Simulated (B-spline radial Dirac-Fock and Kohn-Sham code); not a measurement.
# Core and valence levels of Rn⁹⁺

System: Rn⁹⁺, [Xe] 4f14 5d9; nuclear rms radius 5.6915 fm (A = 222).

Input of the calculation (task.json; shells as n, l, electrons):

```json
{"items": [{
  "Z": 86,
  "q": 9,
  "cfg": [[1, 0, 2], [2, 0, 2], [2, 1, 6], [3, 0, 2], [3, 1, 6], [3, 2, 10], [4, 0, 2], [4, 1, 6], [4, 2, 10], [4, 3, 14], [5, 0, 2], [5, 1, 6], [5, 2, 9]],
  "A": 222,
  "rrms": 5.6915,
  "do": ["binding"]
}]}
```

Command: `python xray_run.py task.json out`

Level of theory: multi-electron Dirac-Fock with separately optimised hole states, Breit and Lamb-shift corrections added in first order; a B-spline atomic structure program. No correlation. Energies are counted from the vacuum level. Subshells whose hole state is unreliable or did not converge are left out.

All terms are in eV, carry their sign (relaxation lowers the binding energy) and add up to the binding energy; ⟨r⟩ is the mean radius of the orbital in the initial state.

| subshell | −ε (Koopmans) | relaxation | Breit | QED | binding energy | ⟨r⟩ (bohr) |
| --- | --- | --- | --- | --- | --- | --- |
| 1s | 99210.2 | -94.42 | -379.91 | -201.80 | 98534.1 | 0.015 |
| 2s | 18328.4 | -54.99 | -45.48 | -32.00 | 18195.9 | 0.062 |
| 2p1/2 | 17608.4 | -60.31 | -75.25 | -1.55 | 17471.3 | 0.051 |
| 2p3/2 | 14853.8 | -55.44 | -42.21 | -3.86 | 14752.3 | 0.060 |
| 3s | 4668.2 | -29.19 | -8.71 | -7.52 | 4622.8 | 0.162 |
| 3p1/2 | 4343.6 | -30.59 | -14.81 | -0.58 | 4297.6 | 0.153 |
| 3p3/2 | 3713.2 | -27.92 | -7.70 | -1.01 | 3676.6 | 0.170 |
| 3d3/2 | 3191.9 | -31.30 | -6.50 | 0.54 | 3154.6 | 0.148 |
| 4s | 1251.7 | -10.92 | -1.90 | -1.94 | 1237.0 | 0.356 |
| 4p1/2 | 1107.8 | -10.98 | -3.32 | -0.11 | 1093.4 | 0.356 |
| 4p3/2 | 947.2 | -9.56 | -1.48 | -0.23 | 935.9 | 0.390 |
| 4d3/2 | 714.0 | -9.61 | -1.00 | 0.15 | 703.5 | 0.391 |
| 4f5/2 | 377.8 | -9.59 | 0.08 | 0.12 | 368.4 | 0.402 |
| 4f7/2 | 370.5 | -9.36 | 0.30 | 0.09 | 361.6 | 0.408 |
| 5s | 352.6 | -2.13 | -0.39 | -0.44 | 349.6 | 0.772 |
| 5p1/2 | 297.8 | -1.94 | -0.64 | -0.02 | 295.2 | 0.810 |
| 5p3/2 | 263.3 | -1.53 | -0.25 | -0.04 | 261.5 | 0.882 |
| 5d | 177.9 | -1.09 | -0.05 | 0.02 | 176.7 | 1.029 |

For the deepest level, K (1s), the Breit terms make up -0.386 % of the binding energy, QED -0.205 % and orbital relaxation -0.096 %.

Spin-orbit splittings: 2p 2719.0 eV, 3p 621.0 eV, 4p 157.5 eV, 4f 6.81 eV, 5p 33.64 eV.

Going to the tabulated ground configuration of the next ion removes an electron from O4,5 (5d), computed at 176.7 eV. NIST lists 173.9 ± 2.2 eV as the ionisation energy of this species (theoretical), -2.83 eV from the computed value. Where a p, d or f shell is open in either ion the computed value averages over both j values and all terms, while the table refers to the lowest levels; that difference holds spin-orbit splitting (largest in heavy or highly charged ions), term energies where several electrons share open shells, and correlation, and it can reach 10 % or more.
